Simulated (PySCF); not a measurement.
## `C(CC#N)([SeH])(C=O)C=O`, C$_{5}$H$_{5}$NO$_{2}$Se

Geometry (Å), atoms numbered from 1 in this order:
```xyz
14

N     2.5276    1.5435    0.9289
C     1.9543    0.8193    0.2573
C     1.2170   -0.0967   -0.5803
C    -0.2391   -0.1972   -0.1217
Se   -1.1996   -1.6378   -1.1652
C    -0.3804   -0.8032    1.2600
O    -1.2065   -0.5086    2.0713
C    -0.9937    1.0982   -0.2534
O    -2.1081    1.1855   -0.6773
H     1.6928   -1.0829   -0.5236
H     1.2623    0.2482   -1.6185
H    -2.4456   -0.9146   -1.1292
H     0.3436   -1.6267    1.4212
H    -0.4252    1.9723    0.1083
```

The calculation used GIAO PBE/pcSseg-1 magnetisability, rotational g tensor and spin-rotation constants, non-relativistic, gas phase in PySCF. Geometry: GFN2-xTB.

The calculation is non-relativistic, which matters for the atoms heavier than Zn.

Problem. Give the nuclear spin-rotation constants along the inertial axes (H = +C I·J) beside the isotropic shieldings.

Solution. Rotational constants 1.6580, 0.7751, 0.7284 GHz. A star marks the isotopologue with that one atom substituted, in its own axes.
```csv
atom,isotope,Caa (kHz),Cbb (kHz),Ccc (kHz),mean (kHz),σ (ppm)
N1,14N,0.058,0.168,0.169,0.131,-39.9
H10,1H,-0.198,-0.026,-0.029,-0.084,28.6
H11,1H,-0.200,-0.058,-0.001,-0.086,28.9
H12,1H,-0.128,-0.005,-0.055,-0.063,26.2
H13,1H,-0.160,0.007,0.018,-0.045,22.1
H14,1H,0.162,-0.059,-0.052,0.017,21.3
C2,13C*,0.049,0.319,0.322,0.230,66.8
C3,13C*,0.215,0.121,0.117,0.151,163.0
C4,13C*,0.386,0.187,0.175,0.249,104.9
Se5,77Se*,1.522,1.574,1.478,1.525,1588.3
C6,13C*,0.469,0.292,0.390,0.384,-0.9
O7,17O*,-0.102,-0.715,-0.450,-0.422,-253.8
```
For the geometry as given, no vibrational averaging.

Cost: the PySCF run behind this (14 atoms in its input) took 48 s of wall time on one thread of Intel Xeon 6975P-C, with a peak memory of 0.81 GiB. The host was shared with other jobs, which can slow a run.
